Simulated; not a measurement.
**Energy profile**

The step: C₂H₇GaS ([CH3][Ga]([CH3])[SH]) → CH₃GaS ([CH3][Ga][S]) + CH₄; bonds formed: C2–H4; bonds broken: Ga1–C2, S3–H4 (atoms numbered as in the saddle structure below).

```xyz
11
angstrom
Ga -0.5235 0.2164 -0.6642
C 1.1584 -1.0390 -0.0145
S -0.4774 -0.5567 -2.6282
H 0.5897 -1.0262 -1.3403
C -1.1730 1.3388 0.7856
H 0.6807 -1.5497 0.8263
H 1.7925 -1.7859 -0.5074
H 1.8314 -0.2563 0.3467
H -2.0507 1.8991 0.4634
H -0.3924 2.0392 1.0871
H -1.4358 0.7203 1.6454
```

Electronic energies by CCSD(T) at an estimated basis limit (MP2 extrapolated from triple and quadruple zeta, plus CCSD(T) − MP2 in triple zeta), on PBE0-D4/def2-TZVP structures; C$_{2}$H$_{7}$GaS, singlet; no counterpoise correction. Basis: def2-TZVPP and def2-QZVPP; cores frozen in the correlated methods. Filled d shells of the heavier atoms are correlated. The def2 sets are not built for correlating such inner shells, so the correlated values are less sure here. Extrapolation: Hartree–Fock as exp(−7.88 √X), correlation as X^−2.97.

(1) Give the profile in kJ/mol, counted from the start structure. (An estimate is asked for; the value comes from the calculation.)

No T1 diagnostic of these runs exceeds 0.017. The start structure is not quite a true minimum (one mode of 27i cm⁻¹).

Answers

(1) Computed:
```
                                                                                                                       point  kJ/mol
                                                                                                             start structure     0.0
                                                                                                                      saddle   209.0
                                                                                                               end structure    41.1
separated: CH$_{3}$GaS (linked as [CH3][Ga][S]; Ga1, S3, C5, H9, H10, H11; singlet) + CH$_{4}$ (C2, H4, H6, H7, H8; singlet)    48.3
```

For scale, one of the runs: CCSD(T)/def2-TZVPP, 250 basis functions, launched by `dft run in.yaml --threads 8 --pin off --events-out ev --progress --plain --max-ram 19148MiB`. Time: 100 s of wall clock on 8 CPU threads of an Arm Neoverse V1; the host was shared. Peak host memory: 5.2 GiB.
